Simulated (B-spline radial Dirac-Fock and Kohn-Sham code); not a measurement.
## How the binding energies of Pu add up

System: neutral plutonium, [Rn] 5f5 7s2 7p1 (an excited configuration); nuclear rms radius 5.8948 fm (A = 244).

Method: ΔSCF Dirac-Fock with Breit, self-energy and vacuum polarisation, finite nucleus, configuration average. Computed with a B-spline atomic structure program. The model has no electron correlation. Energies are counted from the vacuum level.

All terms are in eV, carry their sign (relaxation lowers the binding energy) and add up to the binding energy; ⟨r⟩ is the mean radius of the orbital in the initial state.

```tsv
subshell	−ε (Koopmans)	relaxation	Breit	self-energy	vacuum polarisation	binding energy	⟨r⟩ (bohr)
K	122694.3	-108.44	-517.38	-372.64	95.97	121791.8	0.013
L1	23301.2	-65.70	-64.86	-61.79	15.39	23124.2	0.055
L2	22460.5	-71.69	-107.40	-6.03	1.94	22277.3	0.044
L3	18194.7	-65.19	-56.36	-5.69	-0.46	18067.0	0.055
M1	6014.0	-38.18	-12.90	-14.51	3.61	5952.0	0.142
M2	5631.7	-39.85	-21.79	-1.78	0.50	5568.8	0.134
M3	4633.4	-36.25	-10.63	-1.51	-0.14	4584.9	0.152
M4	4033.8	-40.06	-9.46	0.93	-0.16	3985.1	0.131
M5	3835.2	-38.89	-6.23	0.42	-0.15	3790.4	0.137
N1	1602.5	-18.88	-2.96	-3.87	0.97	1577.7	0.309
N2	1427.8	-19.08	-5.13	-0.39	0.12	1403.3	0.307
N3	1161.4	-17.18	-2.12	-0.32	-0.05	1141.7	0.343
N4	883.0	-17.51	-1.57	0.29	-0.05	864.2	0.339
N5	834.0	-16.96	-0.78	0.17	-0.05	816.4	0.350
N6	467.0	-17.87	0.00	0.26	-0.04	449.3	0.337
N7	454.1	-17.58	0.35	0.21	-0.04	437.1	0.343
O1	378.2	-8.65	-0.63	-0.95	0.24	368.3	0.644
O2	306.9	-8.35	-1.09	-0.05	0.02	297.4	0.669
O3	242.5	-7.35	-0.36	-0.04	-0.02	234.8	0.744
O4	134.6	-6.53	-0.16	0.09	-0.02	128.0	0.829
O5	124.8	-6.23	-0.01	0.07	-0.02	118.6	0.857
O6,7	14.21	-3.66	0.12	0.05	-0.01	10.72	1.307
P1	65.49	-2.72	-0.11	-0.18	0.05	62.52	1.424
P2	42.09	-2.50	-0.17	0.01	0.00	39.43	1.574
P3	30.62	-2.00	-0.03	0.01	-0.01	28.59	1.807
Q1	7.30	-0.35	-0.01	-0.02	0.00	6.93	3.957
Q2,3	3.73	-0.11	0.00	0.01	0.00	3.62	5.847
```

For the deepest level, K (1s), the Breit terms make up -0.425 % of the binding energy, QED -0.227 % and orbital relaxation -0.089 %.
